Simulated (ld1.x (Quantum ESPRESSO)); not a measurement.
**Ag (Z = 47) TM: all-electron and pseudo phase curves**

Ag, norm-conserving Troullier–Martins (Kleinman–Bylander form), made with ld1.x (Quantum ESPRESSO) 7.5 (LDA (PZ), scalar-relativistic). Core [Kr], reference 4d10 5s1 5p0. Waves: 5s (bound): rc 2.15 bohr; 5p (bound, empty): rc 3.35 bohr; 4f channel at 0.3 Ry: rc 2.90 bohr; 4d (bound): rc 1.65 bohr. Local part: the d channel. Core correction: Bessel-smoothed model core, default radius (core density twice the valence density).

The phase is arctan(r·u′/u) with u = r·R(r), unwrapped; energies in Ry, scanned from -3 to 5 Ry. A pole is an energy at which the radial function vanishes at the test radius. The pseudo phase is shifted by a multiple of π to meet the all-electron one at the reference energy, and phase errors are pseudo minus all-electron; the curves can meet again beyond the range given. Levels narrower than the energy grid can be missing from the lists of poles. Where the grid stepped over a known ghost or core level, its pole and its step of π were put in at the level’s energy.

Task: For each channel, where are the poles, and over which energies does the pseudopotential scatter like the atom?

Result:

```csv
channel,radius (bohr),reference energy (Ry),"poles, all-electron","poles, pseudo",unbroken range about the reference energy with phases within 0.05 rad,phase error 1 Ry above the reference energy (rad)
s,3.65,-0.35,"0.16, 4.02","0.15, 3.35",below 1.3,-0.006
p,3.65,-0.06,"0.87, 4.93","-2.60, 0.86, 4.42",-2.6 to 2.0,-0.003
d,3.65,-0.56,"-0.53, 2.24","-0.53, 2.25",below 3.9,+0.001
f,3.65,0.30,"2.26, 4.78",2.32,below 2.8,+0.011
```

Note: ghost states, extra bound levels that the all-electron valence spectrum of the same l lacks: s at -123.0 eV, p at -35.3 eV. A true bound ghost makes a file unfit for plane-wave use.

Phases in the s channel:

```
E (Ry)  all-electron  pseudo
 -3.00         1.399   1.399
 -2.76         1.390   1.390
 -2.52         1.380   1.380
 -2.28         1.367   1.367
 -2.04         1.351   1.351
 -1.80         1.331   1.331
 -1.56         1.303   1.303
 -1.32         1.262   1.262
 -1.08         1.195   1.194
 -0.84         1.055   1.055
 -0.60         0.607   0.606
 -0.36        -0.827  -0.827
 -0.12        -1.387  -1.388
  0.12        -1.555  -1.556
  0.36        -1.644  -1.647
  0.60        -1.712  -1.718
  0.84        -1.781  -1.791
  1.08        -1.869  -1.891
  1.32        -2.009  -2.070
  1.56        -2.306  -2.521
  1.80        -3.066  -3.577
  2.04        -3.942  -4.211
  2.28        -4.300  -4.437
  2.52        -4.455  -4.546
  2.76        -4.539  -4.612
  3.00        -4.593  -4.659
  3.24        -4.632  -4.697
  3.48        -4.662  -4.732
  3.72        -4.686  -4.768
  3.96        -4.707  -4.811
  4.20        -4.727  -4.874
  4.44        -4.746  -4.999
  4.68        -4.764  -5.427
  4.92        -4.785  -7.060
```

The calculation behind this took 1.8 s of wall time on one thread (processor not recorded).
